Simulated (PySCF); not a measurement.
Isomers of C2H5FO2Si and their computed core-level spectra.

Level of theory: PySCF 2.14.0, delta-SCF UKS SCAN, pcX-2 on the ionised atom, pcseg-1 elsewhere, spin-free X2C. Geometries: GFN2-xTB; isolated species, one conformer each.

Line lists (1s up to Mg, 2p3/2 beyond; areas count atoms within a level, one atom standing for each set equivalent by bonding):
1. C 1s: 292.99 (area 1), 293.39 (area 1) eV; O 1s: 538.66 (area 1), 538.94 (area 1) eV; F 1s: 692.49 eV; Si 2p3/2: 108.39 eV
2. C 1s: 291.20 (area 1), 295.15 (area 1) eV; O 1s: 537.95 (area 1), 540.19 (area 1) eV; F 1s: 692.47 eV; Si 2p3/2: 108.31 eV
3. C 1s: 292.83 (area 1), 295.37 (area 1) eV; O 1s: 538.51 (area 1), 539.72 (area 1) eV; F 1s: 692.61 eV; Si 2p3/2: 107.96 eV

Structures:
A. `O=C(O)C[SiH2]F`
B. `O=CO[SiH2]CF`
C. `CO[Si@@H](F)C=O`

Q: Match each list to its structure.

A: 
- 1 = C: another candidate has the same counts of sites, so positions decide. C 1s: 292.99 methoxy carbon, 293.39 carbonyl carbon; O 1s: 538.66 carbonyl oxygen, 538.94 silyl ether oxygen; F 1s: 692.49 silicon-bound fluorine; Si 2p3/2: 108.39 fluorine-bound silicon.
- 2 = A: another candidate has the same counts of sites, so positions decide. C 1s: 291.20 sp3 carbon bound to silicon, 295.15 carboxylic acid carbon; O 1s: 537.95 acid carbonyl oxygen, 540.19 acid hydroxyl oxygen; F 1s: 692.47 silicon-bound fluorine; Si 2p3/2: 108.31 fluorine-bound silicon.
- 3 = B: another candidate has the same counts of sites, so positions decide. C 1s: 292.83 sp3 C–F carbon, 295.37 carbonyl carbon; O 1s: 538.51 carbonyl oxygen, 539.72 oxygen singly bound to a carbonyl carbon; F 1s: 692.61 alkyl fluorine; Si 2p3/2: 107.96 oxygen-bound silicon.

2p3/2 and 2p1/2 are the ΔSCF energy of one spin-free 2p hole plus the eigenvalues of a spin–orbit and ligand-field matrix of the shell. 1 of these hole states is spin-contaminated (⟨S²⟩ 0.87, against 0.75; counted from 0.85) and less certain.

Time and hardware: 3 timed runs behind this (inputs of 11 atoms) took 83 to 87 s of wall time each, on one thread (processor not recorded).
